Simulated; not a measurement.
Molecule: LuF₂ (charge +1, singlet). 
Geometry from a B3LYP-D3(BJ)/def2-TZVP optimisation:
SMILES: [F][Lu+][F]
```xyz
3

Lu     0.1819     0.1130     0.0419
F     -1.1185     0.5972    -1.2376
F     -0.3166    -1.4887     0.9072
```
Charge +1, spin multiplicity 1.

Quantity: vertical electron affinity (to the doublet state of charge +0; a negative value means that the extra electron is unbound and the number depends on the basis; each state is the SCF solution reached for its spin), in eV. Conventions: valence correlation only, UHF/UKS for unpaired electrons, spin-orbit terms neglected. Frozen are the shells of the preceding noble gas and the d and f shells that filled before the atom's block. Elements after Kr use the def2 effective core potentials (scalar-relativistic). 

```
level                program  vertical electron affinity (eV)
-------------------  -------  -------------------------------
SVWN5/def2-TZVP      unnamed                             7.20
PBE/def2-TZVP        unnamed                             6.97
r2SCAN/def2-TZVP     unnamed                             6.96
B3LYP/def2-TZVP      unnamed                             7.13
PBE0/def2-TZVP       unnamed                             6.97
BHLYP/def2-TZVP      unnamed                             7.01
CAM-B3LYP/def2-TZVP  unnamed                             7.13
wB97M-V/def2-TZVP    unnamed                             6.85
wB97X-V/def2-TZVP    unnamed                             6.82
wB97X/def2-TZVP      unnamed                             6.71
B2PLYP/def2-TZVP     unnamed                             6.83
```
